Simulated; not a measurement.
System: C2H9OSi2, net charge -1, singlet state. It need not be the lowest isomer of its formula. Whether it binds its extra electron was not tested at this geometry. 
Geometry from a B3LYP-D3(BJ)/def2-TZVP optimisation:
SMILES: [Si-](C)(O[SiH3])C
```xyz
14

Si    -1.1143    -0.2822    -0.6283
C     -1.2390     1.6682    -0.5543
C     -1.4073    -0.5736     1.2870
O      0.6619    -0.4022    -0.6418
Si     1.9411    -0.2263     0.3036
H     -2.2786     1.9684    -0.3706
H     -0.9359     2.1190    -1.5055
H     -0.6172     2.1029     0.2409
H     -1.2076    -1.6125     1.5707
H     -0.7887     0.0767     1.9235
H     -2.4577    -0.3698     1.5305
H      3.1995    -0.2684    -0.5056
H      2.0905    -1.3050     1.3300
H      2.0047     1.0576     1.0700
```
Charge -1, spin multiplicity 1.

Total electronic energies in hartree. Valence correlation only, unless marked. Spin-orbit coupling is left out. Non-relativistic. Basis-set limits of correlation are two-point, X^-3; Hartree-Fock from the larger set. The bracket is a focal-point correction in the basis named.

```csv
level,program,energy (Eh)
PBE-D4/def2-TZVPD,unnamed code + dftd4,-735.52090
revPBE-D4/def2-TZVPD,unnamed code + dftd4,-735.87495
revPBE/def2-TZVPD,unnamed code,-735.83263
PBE0/def2-TZVP,unnamed code,-735.57577
B2PLYP-D4/def2-TZVPD,unnamed code + dftd4,-735.64627
MP2/STO-3G,unnamed code,-725.19185
SCS-MP2/STO-3G,unnamed code,-725.21283
CCSD(T)/cc-pVTZ,unnamed code,-734.80849
"RI-MP2/CBS(aug-cc-pV(T+d)Z,aug-cc-pV(Q+d)Z)+[CCSD(T)-MP2]/aug-cc-pV(T+d)Z",unnamed code,-734.9468
```

Totals of different functionals don't rank their quality; only differences between species are comparable.
